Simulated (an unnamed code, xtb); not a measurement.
One start, two levels: C2H8F2Si2 (intended: SMILES CC[SiH2][SiH](F)F), flat 2D drawing with 0.05 A of noise.

```xyz
14

C     -0.0520     2.0326    -1.8509
C     -0.0801     0.6702    -0.6498
Si    -0.0436    -0.6124     0.6817
Si     0.1405    -1.8603     1.6979
F      1.7219    -2.2888     1.3029
F      0.2226    -3.2927     2.9315
H      0.8623     1.8783    -2.1252
H     -1.2407     2.2012    -1.5196
H     -0.1851     2.8539    -2.6211
H      0.9832     0.4422    -0.9124
H     -1.1369     0.8662    -0.3788
H     -1.3570    -0.3336     1.0333
H      1.3689    -0.7985     0.2399
H     -1.2039    -1.7584     2.1706
```
Charge 0, spin multiplicity 1.

With GFN2-xTB (xtb 6.7.1) the first stationary point (very flat minimum (lowest mode 10 cm⁻¹; its symmetry is not resolved)) lies 890.4 kcal/mol below the start; the intended bonds are there; point group C1.

Question: What does PBE0/def2-TZVP, restricted as run in the unnamed code give from the same start?

Answer: The same connectivity: the first stationary point (minimum) lies 549.8 kcal/mol below the start; the intended bonds are there; point group C1.
Distances (Å): C1–C2 1.526, C1–H7 1.093, C1–H8 1.093, C1–H9 1.093, C2–Si3 1.882, C2–H10 1.095, C2–H11 1.095, Si3–Si4 2.346, Si3–H12 1.491, Si3–H13 1.491, Si4–F5 1.597, Si4–F6 1.598, Si4–H14 1.483; angles (°): C2–C1–H7 111.2, C2–C1–H8 111.4, C2–C1–H9 111.7, H7–C1–H8 107.5, H7–C1–H9 107.5, H8–C1–H9 107.3, C1–C2–Si3 114.1, C1–C2–H10 110.6, C1–C2–H11 110.5, Si3–C2–H10 108.0, Si3–C2–H11 107.3, H10–C2–H11 106.0, C2–Si3–Si4 112.5, C2–Si3–H12 110.9 (the first ones only).  Bonds are judged by distance (1.2 times the sum of covalent radii, 1.32 for bridging hydrogen, 1.5 where pieces are held stiffly; atoms across a flat four-ring of two O, N, S or halogen bridges, and doubly bridged s-block atoms, are not joined).
